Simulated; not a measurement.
**Nudged elastic band run: AlF2H7N2**

Input file:

```yaml
crystal:
  periodic: [false, false, false]
  atoms:
    - { symbol: Al, position_ang: [-0.063264, -0.786723, -0.557513] }
    - { symbol: H, position_ang: [0.73448, -1.429561, -1.779737] }
    - { symbol: "N", position_ang: [-1.808279, -0.383042, -0.766511] }
    - { symbol: "N", position_ang: [0.816891, 1.01558, -0.24692] }
    - { symbol: H, position_ang: [0.150286, 1.74754, -0.495015] }
    - { symbol: F, position_ang: [0.354315, -1.421227, 0.997033] }
    - { symbol: H, position_ang: [0.810253, -0.405672, 2.027734] }
    - { symbol: F, position_ang: [1.063864, 0.444953, 2.423789] }
    - { symbol: H, position_ang: [-2.3133, -0.730086, -1.57437] }
    - { symbol: H, position_ang: [-2.458906, -0.312525, 0.008346] }
    - { symbol: H, position_ang: [1.665177, 1.159499, -0.794652] }
    - { symbol: H, position_ang: [1.048486, 1.101363, 0.757615] }
basis:
  gaussian: { orbitals: "6-31G*" }
hamiltonian:
  xc: r2scan
  dispersion: d4
neb:
  order_check: false
  images: 5
  f_tol: 0.05
  max_iterations: 60
  final_atoms:
    - { symbol: Al, position_ang: [-0.13710623, 0.69073056, 0.05246011] }
    - { symbol: H, position_ang: [-0.03417238, -2.72071131, 0.21172657] }
    - { symbol: "N", position_ang: [-1.09779405, -0.50816149, -0.83693829] }
    - { symbol: "N", position_ang: [1.01557036, 1.77366621, -0.75571137] }
    - { symbol: H, position_ang: [0.1879221, 0.43694214, 2.02778469] }
    - { symbol: F, position_ang: [-0.96338168, 1.16942886, 1.52529031] }
    - { symbol: H, position_ang: [0.2038216, -3.38719846, 0.44625226] }
    - { symbol: F, position_ang: [0.95166445, -0.02208492, 1.5449353] }
    - { symbol: H, position_ang: [-1.98483487, -0.88405076, -0.52763042] }
    - { symbol: H, position_ang: [-0.81879875, -0.93865124, -1.70863844] }
    - { symbol: H, position_ang: [0.84940852, 2.19852641, -1.65848616] }
    - { symbol: H, position_ang: [1.82770394, 2.19166298, -0.32124557] }
  initial_path:
    images:
      - { positions_ang: [[-0.063264, -0.786723, -0.557513], [0.73448, -1.429561, -1.779737], [-1.808279, -0.383042, -0.766511], [0.816891, 1.01558, -0.24692], [0.150286, 1.74754, -0.495015], [0.354315, -1.421227, 0.997033], [0.810253, -0.405672, 2.027734], [1.063864, 0.444953, 2.423789], [-2.3133, -0.730086, -1.57437], [-2.458906, -0.312525, 0.008346], [1.665177, 1.159499, -0.794652], [1.048486, 1.101363, 0.757615]] }
      - { positions_ang: [[-0.109774, -0.53486926, -0.42599952], [0.81027985, -1.50574973, -1.26795073], [-1.76364411, -0.41059625, -0.85584821], [0.83307453, 1.12682522, -0.3248129], [0.20974338, 1.1169542, 0.30088254], [-0.05098783, -0.96578523, 1.27919325], [0.93830193, -0.63427202, 1.52547514], [1.18450251, 0.15072814, 2.12085954], [-2.34344421, -0.85046973, -1.29129554], [-2.28290588, -0.24038001, -0.64001879], [1.36004141, 1.41393199, -0.96374005], [1.21481542, 1.33378167, 0.54305426]] }
      - { positions_ang: [[-0.15628401, -0.28301552, -0.29448604], [0.88607971, -1.58193847, -0.75616446], [-1.71900922, -0.43815051, -0.94518541], [0.84925807, 1.23807045, -0.4027058], [0.26920076, 0.4863684, 1.09678009], [-0.45629067, -0.51034346, 1.5613535], [1.06635085, -0.86287203, 1.02321628], [1.30514102, -0.14349671, 1.81793009], [-2.37358842, -0.97085345, -1.00822108], [-2.10690576, -0.16823502, -1.28838358], [1.05490582, 1.66836497, -1.1328281], [1.38114484, 1.56620035, 0.32849352]] }
      - { positions_ang: [[-0.20279401, -0.03116178, -0.16297256], [0.96187956, -1.6581272, -0.24437819], [-1.67437433, -0.46570476, -1.03452262], [0.8654416, 1.34931567, -0.48059871], [0.32865814, -0.1442174, 1.89267763], [-0.8615935, -0.05490169, 1.84351375], [1.19439978, -1.09147205, 0.52095742], [1.42577953, -0.43772157, 1.51500063], [-2.40373264, -1.09123718, -0.72514662], [-1.93090564, -0.09609003, -1.93674837], [0.74977024, 1.92279796, -1.30191614], [1.54747426, 1.79861902, 0.11393278]] }
      - { positions_ang: [[-0.18089809, 0.209469, -0.09116167], [0.62986225, -2.0123219, -0.09234327], [-1.4821809, -0.479857, -0.96866118], [0.91548452, 1.49076585, -0.57230293], [0.28174612, 0.04950245, 1.93771332], [-0.89552289, 0.35320849, 1.73743927], [0.86420705, -1.85671418, 0.4960557], [1.26774117, -0.29917602, 1.52497885], [-2.26410005, -1.02217504, -0.65930789], [-1.56020335, -0.37694376, -1.86071172], [0.782983, 2.01470744, -1.42077281], [1.64088416, 1.92963367, -0.03112667]] }
      - { positions_ang: [[-0.15900216, 0.45009978, -0.01935078], [0.29784493, -2.36651661, 0.05969165], [-1.28998748, -0.49400925, -0.90279973], [0.96552744, 1.63221603, -0.66400715], [0.23483411, 0.24322229, 1.982749], [-0.92945229, 0.76131867, 1.63136479], [0.53401432, -2.62195632, 0.47115398], [1.10970281, -0.16063047, 1.53495708], [-2.12446746, -0.9531129, -0.59346916], [-1.18950105, -0.6577975, -1.78467508], [0.81619576, 2.10661693, -1.53962949], [1.73429405, 2.06064833, -0.17618612]] }
      - { positions_ang: [[-0.13710623, 0.69073056, 0.05246011], [-0.03417238, -2.72071131, 0.21172657], [-1.09779405, -0.50816149, -0.83693829], [1.01557036, 1.77366621, -0.75571137], [0.1879221, 0.43694214, 2.02778469], [-0.96338168, 1.16942886, 1.52529031], [0.2038216, -3.38719846, 0.44625226], [0.95166445, -0.02208492, 1.5449353], [-1.98483487, -0.88405076, -0.52763042], [-0.81879875, -0.93865124, -1.70863844], [0.84940852, 2.19852641, -1.65848616], [1.82770394, 2.19166298, -0.32124557]] }
```

Launched with:

```bash
$ dft run input.yaml --threads 2 --pin off --max-ram 3072MiB --backend cpu --events-out ev --progress --plain --runs-dir out
```

Output, in part (warnings, iteration lines):

```
NEB end point (image 0): max|allowed force component| = 2.083e-2 eV/Å (the criterion of neb.relax_end_points is 1.000e-2)
NEB end point (image 6): max|allowed force component| = 1.955e-2 eV/Å (the criterion of neb.relax_end_points is 1.000e-2)
NEB iter   1: max|band force component| = 8.615e1 eV/Å  barrier→ = 23.2477 eV  barrier← = 22.5981 eV  Δτ_max = 0.2000 Å  (193 SCF iters)
NEB iter   2: max|band force component| = 2.474e1 eV/Å  barrier→ = 10.0567 eV  barrier← = 9.4070 eV  Δτ_max = 0.2000 Å  (162 SCF iters)
NEB iter   3: max|band force component| = 1.329e1 eV/Å  barrier→ = 6.8581 eV  barrier← = 6.2085 eV  Δτ_max = 0.2000 Å  (160 SCF iters)
NEB iter   4: max|band force component| = 4.306e0 eV/Å  barrier→ = 4.1304 eV  barrier← = 3.4807 eV  Δτ_max = 0.1983 Å  (159 SCF iters)
NEB iter   5: max|band force component| = 2.293e0 eV/Å  barrier→ = 2.7368 eV  barrier← = 2.0872 eV  Δτ_max = 0.1989 Å  (154 SCF iters)
NEB iter   6: max|band force component| = 4.951e0 eV/Å  barrier→ = 2.5325 eV  barrier← = 1.8829 eV  Δτ_max = 0.1000 Å  (146 SCF iters)
NEB iter   7: max|band force component| = 2.364e0 eV/Å  barrier→ = 2.4707 eV  barrier← = 1.8211 eV  Δτ_max = 0.1979 Å  (146 SCF iters)
NEB iter   8: max|band force component| = 1.899e0 eV/Å  barrier→ = 2.3061 eV  barrier← = 1.6565 eV  Δτ_max = 0.1994 Å  (151 SCF iters)
NEB iter   9: max|band force component| = 3.358e0 eV/Å  barrier→ = 2.1001 eV  barrier← = 1.4504 eV  Δτ_max = 0.1011 Å  (147 SCF iters)
NEB iter  10: max|band force component| = 7.622e-1 eV/Å  barrier→ = 1.8373 eV  barrier← = 1.1876 eV  Δτ_max = 0.1994 Å  (139 SCF iters)
NEB iter  11: max|band force component| = 7.892e-1 eV/Å  barrier→ = 1.7413 eV  barrier← = 1.0917 eV  Δτ_max = 0.0990 Å  (138 SCF iters)
NEB iter  12: max|band force component| = 6.682e-1 eV/Å  barrier→ = 1.7060 eV  barrier← = 1.0563 eV  Δτ_max = 0.2000 Å  (136 SCF iters)
NEB iter  13: max|band force component| = 5.815e-1 eV/Å  barrier→ = 1.6100 eV  barrier← = 0.9603 eV  Δτ_max = 0.1982 Å  (142 SCF iters)
NEB iter  14: max|band force component| = 7.766e-1 eV/Å  barrier→ = 1.5777 eV  barrier← = 0.9280 eV  Δτ_max = 0.0993 Å  (149 SCF iters)
NEB iter  15: max|band force component| = 6.133e-1 eV/Å  barrier→ = 1.5482 eV  barrier← = 0.8986 eV  Δτ_max = 0.1003 Å  (137 SCF iters)
NEB iter  16: max|band force component| = 6.646e-1 eV/Å  barrier→ = 1.5890 eV  barrier← = 0.9393 eV  Δτ_max = 0.2000 Å  (139 SCF iters)
NEB iter  17: max|band force component| = 6.105e-1 eV/Å  barrier→ = 1.6031 eV  barrier← = 0.9534 eV  Δτ_max = 0.1997 Å  (153 SCF iters)
NEB iter  18: max|band force component| = 5.490e-1 eV/Å  barrier→ = 1.6164 eV  barrier← = 0.9667 eV  Δτ_max = 0.2000 Å  (143 SCF iters)
NEB iter  19: max|band force component| = 5.647e-1 eV/Å  barrier→ = 1.6080 eV  barrier← = 0.9584 eV  Δτ_max = 0.1006 Å  (148 SCF iters)
NEB iter  20: max|band force component| = 5.818e-1 eV/Å  barrier→ = 1.5589 eV  barrier← = 0.9093 eV  Δτ_max = 0.0503 Å  (140 SCF iters)
NEB iter  21: max|band force component| = 4.439e-1 eV/Å  barrier→ = 1.5187 eV  barrier← = 0.8690 eV  CI = image 4  Δτ_max = 0.0500 Å  (145 SCF iters)
NEB iter  22: max|band force component| = 3.977e-1 eV/Å  barrier→ = 1.5193 eV  barrier← = 0.8696 eV  CI = image 4  Δτ_max = 0.1015 Å  (137 SCF iters)
NEB iter  23: max|band force component| = 3.006e-1 eV/Å  barrier→ = 1.5006 eV  barrier← = 0.8510 eV  CI = image 4  Δτ_max = 0.2000 Å  (138 SCF iters)
NEB iter  24: max|band force component| = 3.289e-1 eV/Å  barrier→ = 1.4180 eV  barrier← = 0.7684 eV  CI = image 4  Δτ_max = 0.1006 Å  (144 SCF iters)
NEB iter  25: max|band force component| = 2.429e-1 eV/Å  barrier→ = 1.3894 eV  barrier← = 0.7397 eV  CI = image 4  Δτ_max = 0.1005 Å  (142 SCF iters)
NEB iter  26: max|band force component| = 2.973e-1 eV/Å  barrier→ = 1.3650 eV  barrier← = 0.7153 eV  CI = image 4  Δτ_max = 0.1002 Å  (134 SCF iters)
NEB iter  27: max|band force component| = 3.714e-1 eV/Å  barrier→ = 1.3402 eV  barrier← = 0.6905 eV  CI = image 4  Δτ_max = 0.1003 Å  (140 SCF iters)
NEB iter  28: max|band force component| = 4.473e-1 eV/Å  barrier→ = 1.3132 eV  barrier← = 0.6636 eV  CI = image 4  Δτ_max = 0.0501 Å  (142 SCF iters)
NEB iter  29: max|band force component| = 4.820e-1 eV/Å  barrier→ = 1.3070 eV  barrier← = 0.6573 eV  CI = image 4  Δτ_max = 0.1003 Å  (143 SCF iters)
NEB iter  30: max|band force component| = 5.553e-1 eV/Å  barrier→ = 1.2802 eV  barrier← = 0.6305 eV  CI = image 4  Δτ_max = 0.2000 Å  (142 SCF iters)
NEB iter  31: max|band force component| = 7.321e-1 eV/Å  barrier→ = 1.2491 eV  barrier← = 0.5994 eV  CI = image 4  Δτ_max = 0.2000 Å  (137 SCF iters)
NEB iter  32: max|band force component| = 7.726e-1 eV/Å  barrier→ = 1.2487 eV  barrier← = 0.5990 eV  CI = image 4  Δτ_max = 0.1878 Å  (137 SCF iters)
NEB iter  33: max|band force component| = 5.733e-1 eV/Å  barrier→ = 1.2988 eV  barrier← = 0.6492 eV  CI = image 4  Δτ_max = 0.2000 Å  (135 SCF iters)
NEB iter  34: max|band force component| = 5.420e-1 eV/Å  barrier→ = 1.3212 eV  barrier← = 0.6715 eV  CI = image 4  Δτ_max = 0.2000 Å  (147 SCF iters)
NEB iter  35: max|band force component| = 1.502e0 eV/Å  barrier→ = 1.3324 eV  barrier← = 0.6828 eV  CI = image 3  Δτ_max = 0.1001 Å  (147 SCF iters)
NEB iter  36: max|band force component| = 1.120e0 eV/Å  barrier→ = 1.3152 eV  barrier← = 0.6655 eV  CI = image 3  Δτ_max = 0.2000 Å  (140 SCF iters)
NEB iter  37: max|band force component| = 7.434e-1 eV/Å  barrier→ = 1.3236 eV  barrier← = 0.6740 eV  CI = image 4  Δτ_max = 0.2000 Å  (137 SCF iters)
NEB iter  38: max|band force component| = 3.705e-1 eV/Å  barrier→ = 1.2384 eV  barrier← = 0.5887 eV  CI = image 4  Δτ_max = 0.2000 Å  (143 SCF iters)
NEB iter  39: max|band force component| = 4.658e-1 eV/Å  barrier→ = 1.2279 eV  barrier← = 0.5782 eV  CI = image 4  Δτ_max = 0.1009 Å  (137 SCF iters)
NEB iter  40: max|band force component| = 3.479e-1 eV/Å  barrier→ = 1.2245 eV  barrier← = 0.5748 eV  CI = image 4  Δτ_max = 0.1002 Å  (135 SCF iters)
NEB iter  41: max|band force component| = 3.490e-1 eV/Å  barrier→ = 1.2078 eV  barrier← = 0.5582 eV  CI = image 4  Δτ_max = 0.0508 Å  (135 SCF iters)
NEB iter  42: max|band force component| = 2.647e-1 eV/Å  barrier→ = 1.2049 eV  barrier← = 0.5552 eV  CI = image 4  Δτ_max = 0.0504 Å  (138 SCF iters)
NEB iter  43: max|band force component| = 3.725e-1 eV/Å  barrier→ = 1.2021 eV  barrier← = 0.5525 eV  CI = image 4  Δτ_max = 0.0500 Å  (138 SCF iters)
NEB iter  44: max|band force component| = 4.858e-1 eV/Å  barrier→ = 1.1987 eV  barrier← = 0.5490 eV  CI = image 4  Δτ_max = 0.0503 Å  (138 SCF iters)
NEB iter  45: max|band force component| = 6.240e-1 eV/Å  barrier→ = 1.1945 eV  barrier← = 0.5448 eV  CI = image 4  Δτ_max = 0.0502 Å  (142 SCF iters)
NEB iter  46: max|band force component| = 7.170e-1 eV/Å  barrier→ = 1.1895 eV  barrier← = 0.5399 eV  CI = image 4  Δτ_max = 0.0501 Å  (140 SCF iters)
NEB iter  47: max|band force component| = 7.641e-1 eV/Å  barrier→ = 1.1845 eV  barrier← = 0.5349 eV  CI = image 4  Δτ_max = 0.1010 Å  (140 SCF iters)
NEB iter  48: max|band force component| = 9.706e-1 eV/Å  barrier→ = 1.1831 eV  barrier← = 0.5335 eV  CI = image 4  Δτ_max = 0.1015 Å  (141 SCF iters)
NEB iter  49: max|band force component| = 1.700e0 eV/Å  barrier→ = 1.1726 eV  barrier← = 0.5229 eV  CI = image 4  Δτ_max = 0.0500 Å  (141 SCF iters)
NEB iter  50: max|band force component| = 1.466e0 eV/Å  barrier→ = 1.1800 eV  barrier← = 0.5303 eV  CI = image 4  Δτ_max = 0.0501 Å  (138 SCF iters)
NEB iter  51: max|band force component| = 9.357e-1 eV/Å  barrier→ = 1.1834 eV  barrier← = 0.5338 eV  CI = image 4  Δτ_max = 0.1005 Å  (137 SCF iters)
NEB iter  52: max|band force component| = 7.132e-1 eV/Å  barrier→ = 1.1842 eV  barrier← = 0.5346 eV  CI = image 4  Δτ_max = 0.1990 Å  (138 SCF iters)
NEB iter  53: max|band force component| = 6.686e-1 eV/Å  barrier→ = 1.1749 eV  barrier← = 0.5252 eV  CI = image 4  Δτ_max = 0.1989 Å  (136 SCF iters)
NEB iter  54: max|band force component| = 1.592e0 eV/Å  barrier→ = 1.3199 eV  barrier← = 0.6702 eV  CI = image 4  Δτ_max = 0.1008 Å  (142 SCF iters)
NEB iter  55: max|band force component| = 1.474e0 eV/Å  barrier→ = 1.2747 eV  barrier← = 0.6251 eV  CI = image 4  Δτ_max = 0.2000 Å  (136 SCF iters)
NEB iter  56: max|band force component| = 9.619e-1 eV/Å  barrier→ = 1.2604 eV  barrier← = 0.6107 eV  CI = image 4  Δτ_max = 0.2000 Å  (135 SCF iters)
NEB iter  57: max|band force component| = 8.128e-1 eV/Å  barrier→ = 1.2784 eV  barrier← = 0.6287 eV  CI = image 4  Δτ_max = 0.2000 Å  (137 SCF iters)
NEB iter  58: max|band force component| = 6.370e-1 eV/Å  barrier→ = 1.2931 eV  barrier← = 0.6435 eV  CI = image 4  Δτ_max = 0.1992 Å  (137 SCF iters)
NEB iter  59: max|band force component| = 1.136e0 eV/Å  barrier→ = 1.3477 eV  barrier← = 0.6980 eV  CI = image 4  Δτ_max = 0.0999 Å  (134 SCF iters)
NEB iter  60: max|band force component| = 8.883e-1 eV/Å  barrier→ = 1.3539 eV  barrier← = 0.7042 eV  CI = image 4  Δτ_max = 0.2000 Å  (136 SCF iters)
Error: NEB band did not converge after 60 iterations: max|band force component| = 8.88e-1 eV/Å (threshold 5.0e-2); raise `neb.max_iterations` in a new run, which can start from the last band evaluated (`neb.initial_path`, with `crystal.atoms` and `neb.final_atoms` set to its first and last images), …
```

The run ended unconverged. The band didn't meet its force threshold, so its energies are provisional: the largest band force was still 0.89 eV/Å, and over the last iterations the top moved between 1.29 and 1.35 eV. Neighbouring images lie up to 4.3 Å apart, so the band is torn or far too coarse. Inner images lie below an end point, which means an intermediate or an end that isn't the lowest structure nearby. The orbitals stay closed-shell, which can raise the energy where a bond breaks towards radicals; this wasn't checked here.

Final band (atoms are numbered from 1 in the order of the input):

```
image  path coordinate (Å)  energy (eV)  Al1–H2 (Å)  N4–H5 (Å)  H7–F8 (Å)
    0                 0.00         0.00        1.59       1.02       0.97
    1                 4.22         0.15        1.59       1.03       0.97
    2                 8.45         0.53        1.62       1.02       0.95
    3                12.75        -1.41        3.55       1.02       2.33
    4                17.04         1.35        2.90       2.45       2.51
    5                20.36         0.71        3.59       3.16       2.53
    6                23.67         0.65        3.42       3.20       3.62
```

Time of the run: 10 min on 2 threads of Intel(R) Xeon(R) Platinum 8488C (Sapphire Rapids) (shared host), peak memory 0.2 GiB.
